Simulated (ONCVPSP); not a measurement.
# Pseudopotential generation for caesium: ONCV, PBE, scalar-relativistic.

ONCVPSP 4.0.1 input, shortened (lines: element, Z, core and valence counts, functional; n l f; lmax; l rc ep ncon nbas qcut; lloc lpopt rc5 dvloc0; l nproj debl; icmod fcfact rcfact), PBE, scalar-relativistic:

```
  Cs 55.00   11    1        4      upf
    1    0    2.00
    2    0    2.00
    2    1    6.00
    3    0    2.00
    3    1    6.00
    3    2   10.00
    4    0    2.00
    4    1    6.00
    4    2   10.00
    5    0    2.00
    5    1    6.00
    6    1    1.00
    2
    0    3.95    0.03    4    7    1.70
    1    4.00    0.00    4    8    2.40
    2    3.45    0.34    4    8    2.60
    4    2    2.75    0.00
    0    2    3.10
    1    1    1.60
    2    2    0.50
    1    0.65    0.00
```

All-electron outer shells of the reference configuration (PBE, scalar-relativistic, ld1.x):

| shell | level (eV) | outermost node (bohr) | outermost maximum (bohr) |
| --- | --- | --- | --- |
| 6p | -1.30 | 2.58 | 6.81 |

Task: Does this generation succeed?

Result: No. ONCVPSP 4.0.1 stopped with "ERROR pspot: first pseudo wave function has node, program will stop": the optimised pseudo-wave of the first projector has a node, so the radial equation cannot be inverted for a potential. It happened in the s channel.

Time and hardware: the ONCVPSP run behind this lasted 0.47 s of wall time on one thread (processor not recorded). The command was `oncvpsp.x < Cs.dat > Cs.out`.
